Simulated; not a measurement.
The numbers below are computed, except where a source is named.
Eu, configuration [Xe] 4f7 6s2. Level of theory: Dirac Kohn-Sham, PBE, spin-unpolarised, spherical densities, point nucleus; open shells fill j = l - 1/2 first (a radial shooting solver on a logarithmic mesh with Libxc functionals).

Spin-orbit splittings of the eigenvalues, e(l+1/2) - e(l-1/2), with zeta = 2 splitting/(2l+1) and mean radii in bohr:

| shell | occ. | splitting (eV) | zeta (eV) | <r> j=l-1/2 | <r> j=l+1/2 |
|---|---|---|---|---|---|
| 2p | 6 | 648.1 | 432.0 | 0.07907 | 0.08580 |
| 3p | 6 | 132.1 | 88.07 | 0.2388 | 0.2517 |
| 3d | 10 | 28.74 | 11.50 | 0.2236 | 0.2276 |
| 4p | 6 | 29.13 | 19.42 | 0.5792 | 0.6085 |
| 4d | 10 | 5.224 | 2.090 | 0.6484 | 0.6589 |
| 4f | 7 | 0.6119 | 0.1748 | 0.9718 | 0.9952 |
| 5p | 6 | 3.784 | 2.523 | 1.564 | 1.664 |

Timing: the calculation behind this took 0.3 s (wall time) on one thread of Intel Xeon Platinum 8259CL. The host was shared with other jobs, which can slow a run.
